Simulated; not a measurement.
CH2AlN2, SMILES `[C-]#[N+][Al-][NH2]` (lower singlet) (charge -1, multiplicity 1). This singlet lies 1.58 eV below the relaxed triplet at the level frozen-core SC-NEVPT2@CASSCF(2e,2o)/aug-cc-pVTZ.

Cartesian coordinates (Å):
```xyz
6

C      2.6217    -0.4510    -0.3197
N      1.5968     0.0817    -0.4964
Al     0.0327     1.2013    -0.9092
N     -1.1602    -0.0254    -0.2501
H     -2.1590     0.1170    -0.2456
H     -0.9321    -0.9237     0.1549
```
Charge -1, spin multiplicity 1.

The restricted HF start is unstable towards unrestricted orbitals.

Task: Give the natural occupations of the active orbitals, the CASSCF energy and the corrected energy for frozen-core SC-NEVPT2@CASSCF(2e,2o)/aug-cc-pVTZ // PBE0-D3(BJ)/def2-TZVPD run with an electronic-structure code.

Result: 
| Quantity | Value |
|---|---|
| natural occupations | 1.95, 0.05 |
| CASSCF energy | -390.0001 Ha |
| corrected energy | -390.6119 Ha |
